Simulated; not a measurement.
Candidate structures and what became of them. C2H5AlO, drawn as C=[CH][AlH][OH]. Multiplicity 1 throughout.

Atoms are numbered as in this geometry, which each start damages in one way:

```xyz
9

C     -1.3817    -0.7915     0.2942
C     -0.8222     0.4060     0.4656
Al     1.0703     0.7346     0.0110
O      2.1000    -0.6256    -0.6638
H     -0.8099    -1.6249    -0.1023
H     -2.4245    -0.9448     0.5522
H     -1.4104     1.2268     0.8629
H      1.7024     2.1852     0.2244
H      1.9760    -0.5658    -1.6443
```
Charge 0, spin multiplicity 1.

Level of theory: PBE/def2-TZVP, restricted.

```
                                          start  first stationary point                                                                 final structure  point group  ΔE (kcal/mol)
-  --------------------------------------------  ----------------------  ------------------------------------------------------------------------------  -----------  -------------
A                 bond C2-H7 stretched by 0.5 A                 minimum                                                                      same bonds           Cs            0.0
B                all coordinates scaled by 0.85                 minimum  same bonds; against C: another conformation, C–Al–O–H torsions 0° against 180°           Cs            0.6
C  every atom displaced at random, sigma 0.30 A                 minimum                                                                      same bonds           Cs            0.0
D              positions of C1 and O4 exchanged                 minimum                                                                 [CH2][AlH][CH]O           Cs           90.3
E  every atom displaced at random, sigma 0.10 A                 minimum  same bonds; against C: another conformation, C–Al–O–H torsions 0° against 180°           Cs            0.6
```

ΔE is the electronic energy of the final structure above the lowest one found. Bonds are judged by distance (1.2 times the sum of covalent radii, 1.32 for bridging hydrogen, 1.5 where pieces are held stiffly; atoms across a flat four-ring of two O, N, S or halogen bridges, and doubly bridged s-block atoms, are not joined). A few starts can't show that the lowest structure is among them.
The multiplicity was held at 1; other spin states were not compared, and one may lie lower.
